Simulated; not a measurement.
Values are calculated unless marked as measured or tabulated.
Correlation energies from several functionals, in hartree. Species: No2+ [Rn] 5f14; Kr3+ [Ar] 3d10 4s2 4p3; Hg [Hg]; Fm77+ [Ar] 3d5; F2+ [He] 2s2 2p3. Code: a radial shooting solver on a logarithmic mesh with Libxc functionals. Model: non-relativistic Kohn-Sham, exchange-only B88, spin-polarised, spherical densities, point nucleus. Every spin shell is full or empty, so the densities are truly spherical. Functionals are evaluated on that one density, not self-consistently.

functional,No2+,Kr3+,Hg,Fm77+,F2+
PW92,-10.911,-3.0849,-8.3194,-3.1418,-0.48629
VWN5,-10.953,-3.0996,-8.3531,-3.1500,-0.48911
PZ,-10.924,-3.0789,-8.3263,-3.1360,-0.47816
PBE,-6.5810,-1.6278,-4.8996,-1.2440,-0.19382
PW91,-7.0371,-1.7736,-5.2546,-1.4851,-0.21754
AM05,-10.339,-2.8533,-7.8380,-2.9066,-0.43456
TPSS,-6.5772,-1.6311,-4.8981,-1.2493,-0.19923
revTPSS,-6.6220,-1.6540,-4.9411,-1.2579,-0.20656

Run times: 5 timed runs behind this took 0.15 to 0.51 s of wall time each (median 0.26 s), on one thread (processor not recorded).
